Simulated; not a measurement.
Reactions of C3H6ClFSi (`FC(=CCl)C[SiH3]`).

Program: an electronic-structure code. Geometries: PBE0-D4/def2-TZVP. ΔE: electronic, gas phase. CCSD(T)/CBS is the MP2 limit (def2-TZVPP, def2-QZVPP) plus CCSD(T) − MP2 in def2-TZVPP, frozen cores. Double bonds are as drawn, so ΔE can hold a change between cis and trans. For As outer-core shells are correlated without core-valence functions, which leaves a few kJ/mol of doubt a bond. Scalar relativity is left out up to krypton. Each species was taken in one conformer, which may not be the lowest.

**Question.** Order these by ΔE at CCSD(T)/CBS, lowest first. (Best estimate.)
A. `F/C(=C/Cl)C[SiH3]` + `NCF` → `FCNC[SiH3]` + `F/C=C/Cl`
B. `F/C(=C/Cl)C[SiH3]` + `OC[AsH2]` → `[SiH3]C[AsH2]` + `OC/C(F)=C/Cl`
C. `F/C(=C/Cl)C[SiH3]` + `O[SiH](F)S` → `F[SiH]([SiH3])S` + `OC/C(F)=C/Cl`

**Answer.** B (-0.19 eV), A (+0.70 eV), C (+2.15 eV).

Largest T1 diagnostic: 0.013, for `F[SiH]([SiH3])S`.

Wall-clock times of runs on species here: PBE0-D4/def2-TZVP vibrational analysis (7 runs), 32 s to 6.8 min each. They ran on 2 to 4 threads of various Arm Neoverse and Intel Xeon processors (where recorded). Some shared hosts; development build.
